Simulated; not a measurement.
A run on C2H6GeS, SMILES `C[CH2][Ge][SH]` with other settings.

```yaml
crystal:
  periodic: [false, false, false]
  atoms:
    - {symbol: C, position_ang: [-0.844610, 0.480330, -0.183177]}
    - {symbol: C, position_ang: [-0.328777, -0.736038, 0.557039]}
    - {symbol: Ge, position_ang: [1.609183, -1.257711, 0.590824]}
    - {symbol: S, position_ang: [2.547521, 0.326952, -0.662099]}
    - {symbol: H, position_ang: [-1.928097, 0.587510, -0.075224]}
    - {symbol: H, position_ang: [-0.393479, 1.403122, 0.192078]}
    - {symbol: H, position_ang: [-0.635315, 0.420332, -1.254850]}
    - {symbol: H, position_ang: [-0.588814, -0.686242, 1.623723]}
    - {symbol: H, position_ang: [-0.822730, -1.651067, 0.200784]}
    - {symbol: H, position_ang: [1.468118, 1.061611, -0.986196]}
basis:
  gaussian: {orbitals: aug-cc-pVDZ}
total_charge: -1
magnetization: {spin_polarized: true, initial_magnetization: 1}
hamiltonian: {xc: {name: RPBE}}
output: {forces: true}
```

```sh
$ dft run in.yaml --threads 4 --pin off --events-out ev --progress --plain --max-ram 10444MiB
```

Shortened log:

```
Functional definition: RPBE
1631 factors; their error is unknown
mean field evaluation 1: about -69514.7343 eV, gradient 3.8e1 eV
mean field evaluation 2: about -69475.2759 eV, gradient 8.4e1 eV
mean field evaluation 4: about -69519.3077 eV, gradient 1.6e1 eV
mean field evaluation 8: about -69522.4015 eV, gradient 3.5e-1 eV
mean field evaluation 16: about -69522.3580 eV, gradient 9.0e-4 eV
mean field -69522.35804316 eV, -2554.8995341394 hartree, gradient 2.5e-6 eV, S^2 0.754061; 8 other end points of the search recorded, 0 dependent functions left out
reference -69522.35811093 eV, -2554.8995366300 hartree; 34, 33 occupied and 129, 130 virtual orbitals, 1631 factors
Total energy: -69522.35811093 eV, -2554.8995366300 hartree
Atom 0 at    -0.844610     0.480330    -0.183177 Å, force    -0.114466    -0.114874     0.099621 eV/Å
Atom 1 at    -0.328777    -0.736038     0.557039 Å, force    -0.579475    -0.094890     0.149666 eV/Å
Atom 2 at     1.609183    -1.257711     0.590824 Å, force     0.557050    -1.849788     1.194735 eV/Å
Atom 3 at     2.547521     0.326952    -0.662099 Å, force     1.329378     1.139358    -1.016636 eV/Å
Atom 4 at    -1.928097     0.587510    -0.075224 Å, force    -0.660385     0.140908     0.014209 eV/Å
Atom 5 at    -0.393479     1.403122     0.192078 Å, force     0.218992     0.453100     0.163488 eV/Å
Atom 6 at    -0.635315     0.420332    -1.254850 Å, force     0.104653    -0.009915    -0.516229 eV/Å
Atom 7 at    -0.588814    -0.686242     1.623723 Å, force    -0.193948     0.173128     0.383508 eV/Å
Atom 8 at    -0.822730    -1.651067     0.200784 Å, force    -0.304173    -0.251754    -0.247938 eV/Å
Atom 9 at     1.468118     1.061611    -0.986196 Å, force    -0.357626     0.414726    -0.224424 eV/Å
Dipole moment:    -0.708461     0.396385    -0.158953 e Å
```

Run time 4.5 s (4 threads of an Intel Xeon 6975P-C on a shared host); peak host memory 0.47 GiB.
